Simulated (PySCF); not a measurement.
Gas-phase equilibrium of 1 mol NH₃, 9.5 mol H₂ at 600 K and 0.100 bar, among 8 species (NH, N₂, H, H₂, N₂H₂, N, NH₃, NH₂). Only gases are allowed; each row takes one source of thermochemistry for all species, and Cantera finds the minimum.

Computed with PySCF and rigid-rotor harmonic-oscillator thermochemistry at 1 bar. Table values come from the NASA 1993 polynomials. † marks an energy on the PBE0/def2-TZVP geometry and frequencies; other levels use their own. MP2 and CCSD(T) freeze the core. 6-31G* has spherical d functions here. The species in the table below are closed-shell singlets. MP2 isn't extrapolated to the basis-set limit. CCSD(T) isn't extrapolated to the basis-set limit. The harmonic model lacks anharmonicity and excited electronic states, which grow with temperature; levels with a mode under 35 cm⁻¹ are left out.

Molecules larger than those listed are left out. Table species left out: N2H4.

With table thermochemistry: H₂ 0.96, NH₃ 0.00081, N₂ 0.043.

Q: How far does the composition move with the other sources (CCSD(T)/def2-SVP†, HF/6-31G*, HF/def2-TZVP†, MP2/def2-SVP†, PBE/def2-TZVP†, PBE0/def2-QZVP†)?

A: 
| thermochemistry | x H₂ | x NH₃ | x N₂ |
|---|---|---|---|
| table | 0.96 | 0.00081 | 0.043 |
| CCSD(T)/def2-SVP† | 0.96 | 7.2e-6 | 0.043 |
| HF/6-31G* | 0.96 | 3.0e-6 | 0.043 |
| HF/def2-TZVP† | 0.96 | 2.7e-5 | 0.043 |
| MP2/def2-SVP† | 0.96 | 6.3e-6 | 0.043 |
| PBE/def2-TZVP† | 0.96 | 0.0022 | 0.042 |
| PBE0/def2-QZVP† | 0.92 | 0.066 | 0.013 |
The most sensitive of these is NH₃: it spans a factor of 10^4.3 over these rows; at this temperature one factor of ten is RT ln 10 = 11 kJ/mol.
